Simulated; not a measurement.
Values are calculated unless marked as measured or tabulated.
Species: Ac22+. Configuration: [Kr] 4d10 4f14 5s2 5p5 (the NIST ground configuration). Level of theory: scalar-relativistic Kohn-Sham, BLYP, spin-polarised, spherical densities, finite nucleus; open shells are filled with parallel spins first (spin-orbit coupling, left out, can overturn this in heavy ions); Fermi nuclear charge, rms radius 5.6697 fm (a radial shooting solver on a logarithmic mesh with Libxc functionals).

Unscreened Slater integrals over Kohn-Sham orbitals (hartree). They are taken over the spin-up orbitals. Empty in this configuration: 5d.

integral,value
"F0(5p,5p)",1.2173
"F2(5p,5p)",0.65936
"F0(5p,5s)",1.2673
"G1(5p,5s)",0.85071
"F0(5p,4f)",1.4847
"F2(5p,4f)",0.48788
"G2(5p,4f)",0.15541
"G4(5p,4f)",0.14343
"F0(5p,5d)",1.1572
"F2(5p,5d)",0.61463
"G1(5p,5d)",0.77171
"G3(5p,5d)",0.49257
"F0(5s,5s)",1.3277
"F0(5s,4f)",1.5914
"G3(5s,4f)",0.19114
"F0(5s,5d)",1.1976
"G2(5s,5d)",0.56269
"F0(4f,4f)",2.4533
"F2(4f,4f)",1.2655
"F4(4f,4f)",0.81709
"F6(4f,4f)",0.59495
"F0(4f,5d)",1.3791
"F2(4f,5d)",0.41561
"F4(4f,5d)",0.21126
"G1(4f,5d)",0.12378
"G3(4f,5d)",0.13151
"G5(4f,5d)",0.11058
"F0(5d,5d)",1.1077
"F2(5d,5d)",0.59116
"F4(5d,5d)",0.40912

Derived for the open shells (J is the average intra-shell exchange parameter used in DFT+U). 5p: J = F2/5 = 0.1319 hartree.

The run behind this took 0.25 s on one thread (processor not recorded).
